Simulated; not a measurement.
The gradient vanishes at this geometry of [H7OSi2]+ (point group Cs).

```xyz
10

Si     1.5609    -0.3163     0.4298
O      0.0408    -0.2230    -0.5367
Si    -1.5802     0.4548    -0.1277
H      2.5793    -0.3895    -0.6240
H      1.5034     0.9383     1.1868
H      1.4128    -1.5318     1.2386
H      0.0828    -0.6715    -1.3970
H     -2.2485    -0.6120     0.6266
H     -2.1346     0.7170    -1.4607
H     -1.2168     1.6341     0.6642
```
Charge +1, spin multiplicity 1.

Task: Minimum or saddle, according to B3LYP (VWN5)/def2-TZVP, restricted?

Result: First-order saddle, 61i cm⁻¹. Modes (cm⁻¹): 61i, 47, 182, 321, 488, 610, 661, 682, 697, 769, 931, 942 (the lowest ones). The lowest imaginary mode moves mainly H5, H10, H8, H6, H4. Stepping along it and relaxing lowers the energy by 1.02 kJ/mol: the bonds are kept (that point against this one: another conformation, H–Si–O–Si torsions 2/58/62/118/121/178° against 35/37/83/84/155/157°), and the point group is then C1, close to Cs (minimum).
